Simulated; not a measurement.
All-electron atom: Fr II in [Rn] (the NIST ground configuration). Calculated with a radial shooting solver on a logarithmic mesh with Libxc functionals: scalar-relativistic Kohn-Sham, Slater X-alpha with alpha = 0.838, spin-polarised, spherical densities, finite nucleus; Fermi nuclear charge, rms radius 5.6951 fm.

Radial electron density D(r) = 4 pi r^2 rho(r):

```
   r/bohr * D(r) (the largest magnitude, 168, reaches the edge; | marks zero)
 0.001895 |           *
 0.002206 |              *
 0.002568 |                 *
 0.002966 |                    *
 0.003453 |                       *
  0.00402 |                          *
 0.004642 |                              *
 0.005404 |                                 *
 0.006291 |                                    *
 0.007266 |                                      *
 0.008459 |                                       *
 0.009847 |                                        *
  0.01137 |                                       *
  0.01324 |                                      *
  0.01541 |                                    *
   0.0178 |                                   *
  0.02072 |                                   *
  0.02412 |                                     *
  0.02786 |                                         *
  0.03243 |                                               *
  0.03776 |                                                   *
  0.04361 |                                                      *
  0.05076 |                                                     *
   0.0591 |                                                 *
  0.06825 |                                             *
  0.07945 |                                           *
   0.0925 |                                            *
   0.1068 |                                                *
   0.1244 |                                                   *
   0.1448 |                                                 *
   0.1672 |                                          *
   0.1946 |                                 *
   0.2266 |                              *
   0.2617 |                                *
   0.3047 |                                   *
   0.3547 |                                  *
   0.4096 |                            *
   0.4768 |                   *
   0.5551 |             *
   0.6411 |           *
   0.7463 |          *
   0.8689 |        *
    1.003 |      *
    1.168 |    *
     1.36 |  *
    1.571 |  *
    1.828 | *
    2.129 | *
    2.458 |*
    2.862 |*
    3.332 *
    3.848 *
    4.479 *
    5.214 *
    6.022 *
    7.011 *
```

D(r) has 4 maxima, at r = 0.00954, 0.0457, 0.127, 0.320 bohr, and minima at 0.0188, 0.0807, 0.227 bohr, inside which lie 1.86, 10.89, 30.05 electrons.

The run behind this took 0.26 s (wall time) on one thread (processor not recorded).
